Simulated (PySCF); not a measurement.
## [Lu(OCH3)2]+ at several levels of theory

Computed with PySCF 2.14.0 (density fitting, no spin-orbit coupling) at the geometry relaxed with PBE0:

```xyz
11
[Lu(OCH3)2]+ (singlet in the valence; each metal's 4f electrons, 14 of them, lie in its core potential, out of spins and levels)
Lu    0.0000    0.0000   -0.3991
O     1.6167   -0.0072    0.6265
C     2.6283   -0.0090    1.6002
H     3.5976    0.2305    1.1364
H     2.4153    0.7382    2.3803
H     2.7010   -1.0001    2.0742
O    -1.6167    0.0072    0.6265
C    -2.6283    0.0090    1.6002
H    -3.5976   -0.2305    1.1364
H    -2.4153   -0.7382    2.3803
H    -2.7010    1.0001    2.0742
```

```csv
level,basis,state,HOMO (eV),gap (eV),charge on Lu1 (e),population of f-type functions on Lu1 (polarisation alone where 4f lies in the core),dipole about the centre of mass (D),largest force component (eV/Å)
PBE0,"Lu lcecp-1-SVP with ECP60, O def2-SVP, C def2-SVP, H def2-SVP",singlet,-12.19,5.03,1.36,0.07,2.84,0.01
PBE0,"Lu lcecp-1-TZVP with ECP60, O def2-TZVP, C def2-TZVP, H def2-TZVP",singlet,-12.20,5.04,1.69,0.07,3.02,0.33
```

In the lcecp rows the 4f levels are missing from HOMO and gap, and the state counts the valence alone.

Charges are Mulliken's, which hang on the basis. The relaxation used the grid (50, 194), these runs (75, 302) or, all-electron (x2c bases, spin-free X2C Hamiltonian), (99, 590).

Task: A further run in the first row's basis gives HOMO (eV) -10.71, gap (eV) 2.90, charge on Lu1 (e) 1.22, population of f-type functions on Lu1 (polarisation alone where 4f lies in the core) 0.07, dipole about the centre of mass (D) 2.41, largest force component (eV/Å) 0.63. Which level was it?
A. revPBE
B. wB97X

Result: A. The others give HOMO -14.55 eV (wB97X).

In the first row's basis the gap widens with exact exchange: 2.9 eV for revPBE (none); 5.0 eV for PBE0 (a fixed share); 9.5 eV for wB97X (rising or full at long range).

A frequency check found unstable modes (2, the lowest at -38 cm⁻¹), so the relaxed geometry is a saddle point, or these are noise. An lcecp potential fixes the number of 4f electrons, so in runs with it no electron can move into or out of that shell.

Time and hardware: 4 timed runs behind this (inputs of 11 atoms) took 8.5 to 27 s of wall time each, on 2 threads of Arm Neoverse V2. The hosts were shared with other jobs.
